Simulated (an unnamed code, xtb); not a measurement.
One start relaxed at several levels (xtb for GFN2-xTB, else the unnamed code in def2-TZVP; the unnamed code runs restricted): Al2(mu-H)2F4 (intended: bonds 1 Al–Al, 4 Al–F, 4 Al–H), every atom displaced at random, sigma 0.10 A.

```xyz
8

Al    -0.1345     1.0533    -0.7206
Al     0.0399    -1.1462     0.8372
H     -1.2276     0.2583     0.2694
F      0.3303     2.5225    -0.2944
F     -0.5242     0.3747    -2.1700
H      1.1226    -0.1251    -0.5227
F      0.7868    -0.5765     2.2472
F     -0.3933    -2.3610     0.3538
```
Charge 0, spin multiplicity 1.

Bonds are judged by distance (1.2 times the sum of covalent radii, 1.32 for bridging hydrogen, 1.5 where pieces are held stiffly; atoms across a flat four-ring of two O, N, S or halogen bridges, and doubly bridged s-block atoms, are not joined).

```csv
level,first stationary point,lowering from it (kcal/mol),final structure,point group,Al–Al bonds (Å),Al–F bonds (Å),Al–H bonds (Å),lowest mode (cm⁻¹),"rough cost (core-s, shared machine)"
GFN2-xTB,minimum,0.0,same bonds,D2h,2.538,1.631 to 1.632,1.750 to 1.761,39,-
PBE,minimum,0.0,same bonds,D2h,2.549,1.652,1.742,62,200
PBE0,minimum,0.0,same bonds,D2h,?,?,?,64,400
```

Question: Estimate the withheld PBE0 entries.

Answer: 
- PBE0, Al–Al bonds (Å): 2.536
- PBE0, Al–F bonds (Å): 1.633
- PBE0, Al–H bonds (Å): 1.730

GFN2-xTB: Another start of this set ends 17.4 kcal/mol lower at this level (bonds 6 Al–F, 2 Al–H; C2h).
